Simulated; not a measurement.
Calculated with an electronic-structure code (gas phase, PBE0-D4/def2-TZVP geometries, no zero-point term in ΔE). CBS: MP2 limit from def2 TZ/QZ plus the TZ coupled-cluster correction, frozen cores. This one scheme is used for every species. Functionals use def2-TZVPP. def2 core potentials past Kr. For In outer-core shells are correlated without core-valence functions, which leaves a few kJ/mol of doubt a bond. One conformer a species, not always the lowest.

Reaction (ligand exchange at the In–O bond): `C#C[O][In]([CH3])[F]` + H–F → `[CH3][In]([F])[F]` + `C#CO`

`C#C[O][In]([CH3])[F]`:

```xyz
10

C    -2.437   -2.316   -0.871
C    -1.499   -1.564   -0.888
O    -0.494   -0.773   -0.948
In    0.209    0.380    0.555
C     1.886    1.632    0.256
F    -0.889    0.092    2.123
H    -3.266   -2.980   -0.853
H     1.559    2.670    0.295
H     2.611    1.449    1.048
H     2.320    1.410   -0.716
```

H–F:

```xyz
2

F     0.403   -0.208   -0.078
H    -0.403    0.208    0.078
```

`[CH3][In]([F])[F]`:

```xyz
7

C    -0.971   -0.396   -0.291
In    0.920    0.370    0.273
F     1.386    1.188    1.972
F     2.533    0.394   -0.810
H    -0.870   -0.949   -1.222
H    -1.339   -1.046    0.501
H    -1.660    0.438   -0.423
```

`C#CO`:

Cartesian coordinates in Å:
```
C 0.640 -0.259 0.873
C -0.168 -0.045 0.015
O -1.100 0.153 -0.872
H 1.361 -0.445 1.630
H -0.733 0.596 -1.646
```

Q: Is it downhill or uphill in electronic energy at CCSD(T)/CBS, and by how much? (Best estimate.)

A: Computed: Nearly level: ΔE = -0.7 kJ/mol.

Q: What do these levels give: LDA (SPW92), PBE-QIDH, BLYP, r2SCAN, CCSD/def2-SVP, HF/def2-TZVPP? (Estimate.)

A: Computed: LDA (SPW92) -5.1, PBE-QIDH -2.8, BLYP -14.6, r2SCAN -8.4, CCSD/def2-SVP -11.3, HF/def2-TZVPP -12.0 kJ/mol.

Largest T1 diagnostic among the species: 0.016.

In def2-TZVPP, CCSD(T) changes the Hartree–Fock value by +11.9 kJ/mol (the triples alone add +2.3 kJ/mol) and MP2 changes it by +16.3 kJ/mol. The D4 term adds +6.0 kJ/mol with B3LYP and +3.5 kJ/mol with PBE0; it sums over pairs of atoms, weighted by their polarisabilities, and B3LYP, whose exchange is more repulsive, gets the larger term. At CCSD(T), def2-SVP lies −8.5 kJ/mol from the extrapolated value and def2-TZVPP +0.6 kJ/mol.

B3LYP here is the variant with VWN-RPA as its local correlation; programs differ in this.

Wall-clock times of runs on species here (2 to 10 atoms): PBE0-D4/def2-TZVPP single point (4 runs), 0.15 to 3.8 s each; CCSD(T)/def2-SVP single point (4 runs), 0.15 to 17 s each; PBE0-D4/def2-TZVP relaxation (4 runs), 0.76 s to 2.5 min each; CCSD(T)/def2-TZVPP single point (4 runs), 0.25 s to 7.7 min each; PBE0-D4/def2-TZVP vibrational analysis (4 runs), 1.2 s to 3.6 min each. They ran on 2 to 4 threads of Arm Neoverse V1 or Arm Neoverse V2 (where recorded). Some hosts were shared, so the times are rough. The program was a development build.
